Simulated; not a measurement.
Species: Md LIII. Configuration: [Kr] 4d10 4f3 (the NIST ground configuration).

All-electron calculation, scalar-relativistic Kohn-Sham, PBE, spin-polarised, spherical densities, finite nucleus; open shells are filled with parallel spins first (spin-orbit coupling, left out, can overturn this in heavy ions); Fermi nuclear charge, rms radius 5.89 fm (estimated from 0.836 A^(1/3) + 0.57 fm). Program: a radial shooting solver on a logarithmic mesh with Libxc functionals.

Energy parts (eV):
part                       energy
total                  -918259.78
kinetic                1139145.82
electron-nucleus      -2242955.38
Hartree                 197909.14
exchange-correlation    -12359.36

Orbitals (lengths in bohr, moments of r in powers of bohr; r(max) is where P^2 peaks):
orbital  occ.  eigenvalue (eV)    r(max)      <r^2>
1s up       1        -148751.3  0.006776  0.0001988
1s down     1        -148751.3  0.006776  0.0001988
2s up       1        -30905.30   0.04154   0.002930
2s down     1        -30905.08   0.04154   0.002930
2p up       3        -25232.81   0.03659   0.002773
2p down     3        -25232.58   0.03659   0.002773
3s up       1        -9868.946    0.1182    0.01863
3s down     1        -9862.951    0.1182    0.01861
3p up       3        -8319.107    0.1233    0.02071
3p down     3        -8312.466    0.1232    0.02069
3d up       5        -7179.173    0.1012    0.01733
3d down     5        -7174.005    0.1012    0.01730
4s up       1        -4258.373    0.2557    0.07749
4s down     1        -4250.010    0.2557    0.07759
4p up       3        -3715.846    0.2746    0.08961
4p down     3        -3708.374    0.2747    0.08975
4d up       5        -3267.989    0.2723    0.09139
4d down     5        -3260.475    0.2724    0.09158
4f up       3        -2868.489    0.2244    0.07697
4f down     0        -2859.128    0.2246    0.07721

The highest occupied level is 4f up at -2868.5 eV. Summed over all electrons, <r^2> = 2.196 bohr^2, which gives a Langevin (diamagnetic) susceptibility term of -1.74 x 10^-6 cm^3/mol. For comparison, the ionisation energy in NIST's Atomic Spectra Database is 2860 eV (theoretical). In exact Kohn-Sham theory the highest level is minus the ionisation energy, but local and semilocal functionals leave it too shallow, through self-interaction and a potential that decays too fast; potentials with the right tail come closer. The spin density at the nucleus is -115.0 e/bohr^3 (1s 0.3, 2s -29.4, 3s -290.6, 4s 204.7). The density falls to 0.001 e/bohr^3 at r = 0.83 bohr. Spin moment in Bohr magnetons: 3. The electron density at the nucleus is 1.494e+07 e/bohr^3 (large components only).

Cost: the run behind this took 0.19 s of wall time on one thread (processor not recorded).
